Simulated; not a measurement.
Consider the cleavage of the Si–Al bond: `[SiH3][AlH][GeH3]` + `OC(O)=S` → `OC(=S)O[SiH3]` + `[AlH2][GeH3]`.

Isolated molecules relaxed with PBE0-D4/def2-TZVP; ΔE leaves out vibrations. CBS: MP2 limit from def2 TZ/QZ plus the TZ coupled-cluster correction, frozen cores. DFT in def2-TZVPP. B3LYP here is the variant with VWN-RPA as its local correlation; programs differ in this. For Ge outer-core shells are correlated without core-valence functions, which leaves a few kJ/mol of doubt a bond. Scalar relativity is left out up to krypton. One conformer a species, not always the lowest.

```csv
level,ΔE (kJ/mol),difference from CCSD(T)/CBS
PBE-D4,-61.7,24.2
r2SCAN-D4,-78.1,7.8
PBE0-D4,-68.2,17.7
B3LYP-D4,-85.1,0.8
ωB97X-V,-84.8,1.1
ωB97M-V,-90.4,-4.5
B2PLYP,-87.7,-1.8
PBE,-58.8,27.1
r2SCAN,-77.5,8.4
PBE0,-65.9,20.0
B3LYP,-80.3,5.6
HF/def2-TZVPP,-101.2,-15.3
MP2/def2-TZVPP,-95.1,-9.2
SCS-MP2/def2-TZVPP,-97.1,-11.2
CCSD/def2-TZVPP,-85.9,0.0
CCSD(T)/def2-TZVPP,-84.7,1.2
HF/def2-QZVPP,-102.9,-17.0
MP2/def2-QZVPP,-96.4,-10.5
SCS-MP2/def2-QZVPP,-98.0,-12.1
HF/CBS(def2),-103.2,-17.3
MP2/CBS(def2),-96.3,-10.4
CCSD/CBS(def2),-87.1,-1.2
CCSD(T)/CBS,-85.9,0
```

Largest T1 diagnostic among the species: 0.016.

In def2-TZVPP, CCSD(T) changes the Hartree–Fock value by +16.5 kJ/mol (the triples alone add +1.2 kJ/mol) and MP2 changes it by +6.1 kJ/mol. The D4 term adds −4.8 kJ/mol with B3LYP and −2.3 kJ/mol with PBE0; it sums over pairs of atoms, weighted by their polarisabilities, and B3LYP, whose exchange is more repulsive, gets the larger term.

CCSD(T)/CBS has its own doubt, a few kJ/mol and more with outer-core shells, so smaller differences from it don't rank the levels.

Wall times of runs on species here (6 to 10 atoms): PBE-D4/def2-TZVPP single point (4 runs), 1.1 to 12 s each; B3LYP-D4/def2-TZVPP single point (4 runs), 1.5 to 19 s each; MP2/def2-QZVPP single point (4 runs), 7 to 69 s each; CCSD(T)/def2-TZVPP single point (4 runs), 8 s to 3.6 min each. They ran on 2 to 4 threads of various Arm Neoverse and Intel Xeon processors (where recorded). Some hosts were shared with other jobs. The program was a development build.
